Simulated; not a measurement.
Values are calculated unless marked as measured or tabulated.
These are the eigenvalues of the occupied orbitals of an atom or ion with whole-number occupations (Ry). Code: a radial shooting solver on a logarithmic mesh with Libxc functionals. Model: Dirac Kohn-Sham, LDA (Slater exchange, Perdew-Wang correlation), spin-unpolarised, spherical densities, finite nucleus; Fermi nuclear charge, rms radius of each element as measured or else 0.836 A^(1/3) + 0.57 fm.

orbital  eigenvalue
1s1/2     -11832.41
2s1/2     -2332.977
2p1/2     -2266.004
2p3/2     -1710.102
3s1/2     -614.3371
3p1/2     -582.3134
3p3/2     -449.9198
3d3/2     -399.4444
3d5/2     -375.0554
4s1/2     -169.7465
4p1/2     -154.4782
4p3/2     -117.7440
4d3/2     -93.71675
4d5/2     -87.40541
4f5/2     -55.72987
4f7/2     -53.92691
5s1/2     -42.18913
5p1/2     -35.63811
5p3/2     -25.64700
5d3/2     -16.07025
5d5/2     -14.61530
6s1/2      -8.09260
6p1/2      -6.00395
6p3/2      -4.31143
5f5/2      -3.80276
5f7/2      -3.55638
6d3/2      -2.08682

Which element is it, and in what charge state? The configuration may be excited. Open shells, if any, fill j = l - 1/2 first.

Answer. Z = 105, dubnium, charge +3: Db3+ in [Rn] 5f14 6d2. The list shows which subshells hold electrons but not how many an open one holds; the 1s level, -5916.2 hartree, gives Z - s = 108.8 by -(Z - s)^2/2, which with screening and relativity narrows Z to a few neighbours, and the depths of the outer levels then fix element, charge and occupations together.

The calculation behind this took 0.17 s (wall time) on one thread (processor not recorded).
